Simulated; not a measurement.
Species: the manganese ion Mn3+. Configuration: [Ar] 3d4. Method: scalar-relativistic Kohn-Sham, PBE, spin-polarised, spherical densities, point nucleus; open shells are filled with parallel spins first; computed with a radial shooting solver on a logarithmic mesh with Libxc functionals.

Unscreened Slater integrals over Kohn-Sham orbitals (eV). They are taken over the spin-up orbitals. Empty in this configuration: 4s.

integral     value
F0(3d,3d)   24.216
F2(3d,3d)   11.377
F4(3d,3d)   7.1123
F0(3d,3p)   25.758
F2(3d,3p)   12.311
G1(3d,3p)   15.256
G3(3d,3p)   9.2873
F0(3d,3s)   26.338
G2(3d,3s)   11.648
F0(3d,2p)   33.463
F2(3d,2p)   6.3251
G1(3d,2p)   4.6243
G3(3d,2p)   2.6232
F0(3d,4s)   13.102
G2(3d,4s)   1.6647
F0(3p,3p)   27.700
F2(3p,3p)   13.906
F0(3p,3s)   28.352
G1(3p,3s)   18.829
F0(3p,2p)   37.613
F2(3p,2p)   7.4614
G0(3p,2p)   2.9167
G2(3p,2p)   3.0478
F0(3p,4s)   13.363
G1(3p,4s)   1.0373
F0(3s,3s)   29.067
F0(3s,2p)   38.658
G1(3s,2p)   3.1832
F0(3s,4s)   13.437
G0(3s,4s)  0.74718
F0(2p,2p)   100.53
F2(2p,2p)   47.273
F0(2p,4s)   14.616
G1(2p,4s)  0.40899
F0(4s,4s)   10.559

Derived for the open shells (J is the average intra-shell exchange parameter used in DFT+U). 3d: Racah B = F2/49 - 5 F4/441 = 0.1515 eV, C = 35 F4/441 = 0.5645 eV, C/B = 3.72, F4/F2 = 0.625, J = (F2 + F4)/14 = 1.321 eV.

Timing: the calculation behind this needed 0.12 s on one thread (processor not recorded).
